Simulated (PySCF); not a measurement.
Input for PySCF:
```python
from pyscf import gto, scf, dft

mol = gto.Mole()
mol.atom = '''
    C     1.01004519   -0.59141257    0.01804838
    C     2.39623104   -0.09879675   -0.00017113
    C     0.02437817    0.59306770   -0.01533662
    H     0.81435877   -1.16953832    0.92361527
    H     0.80953602   -1.21837179   -0.85418657
    Cl   -1.66354710    0.01486371   -0.00038923
    H     2.86745217    0.16131528   -0.92770128
    H     2.89985337    0.14732831    0.91380985
    H     0.15203642    1.22921107    0.85976434
    H     0.15313749    1.18022195   -0.92392847
'''
mol.basis = '6-31g'
mol.spin = 1
mol.verbose = 3
mol.build()

mf = dft.UKS(mol)
mf.xc = 'm062x'
mf.kernel()
```

Problem. What Mulliken (on the basis functions themselves) charges in atom order does M062X/6-31G (PySCF) give?

Solution. C1 -0.32, C2 -0.26, C3 -0.50, H4 0.18, H5 0.18, Cl6 -0.01, H7 0.15, H8 0.15, H9 0.21, H10 0.21

Problem. Give the <S^2> at the level M062X/6-31G.

Solution. 0.755

These values belong to the state on which the SCF converged, which isn't shown to be the lowest.

Problem. Roughly what does it cost on one core?

Solution. very roughly 15 core-seconds.
